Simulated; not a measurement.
Results of a calculation; reference values are marked as such.
Polarisability of the seaborgium ion Sg3+, [Rn] 5f14 6d3, at imaginary frequency. Code: a radial shooting solver on a logarithmic mesh with Libxc functionals. Model: scalar-relativistic Kohn-Sham, exchange-only LDA, spin-unpolarised, spherical densities, finite nucleus; Fermi nuclear charge, rms radius 5.97 fm (estimated from 0.836 A^(1/3) + 0.57 fm). Response by self-consistent Sternheimer equations with the Hartree and adiabatic exchange-only LDA kernel, the relativistic mass of each level held fixed and spin-orbit coupling left out.

| w (hartree) | alpha1(iw) (bohr^3) |
|---|---|
| 0.00266 | 11.29 |
| 0.0143 | 11.28 |
| 0.0360 | 11.23 |
| 0.0697 | 11.08 |
| 0.118 | 10.72 |
| 0.186 | 10.05 |
| 0.280 | 9.033 |
| 0.413 | 7.755 |
| 0.605 | 6.349 |
| 0.892 | 4.914 |
| 1.35 | 3.528 |
| 2.12 | 2.273 |
| 3.59 | 1.246 |
| 6.94 | 0.5169 |
| 17.5 | 0.1210 |

Static values: alpha1 = 11.29 bohr^3 (1.673 angstrom^3; uncoupled 18.09). C6 = 76.24, triple-dipole C9 = 551.3 atomic units. One-pole (London) frequency 4 C6 / (3 alpha1^2) = 0.797 hartree, against 1.032 for minus the highest occupied eigenvalue.

Time and hardware: the run behind this needed 0.99 s (wall time) on one thread (processor not recorded).
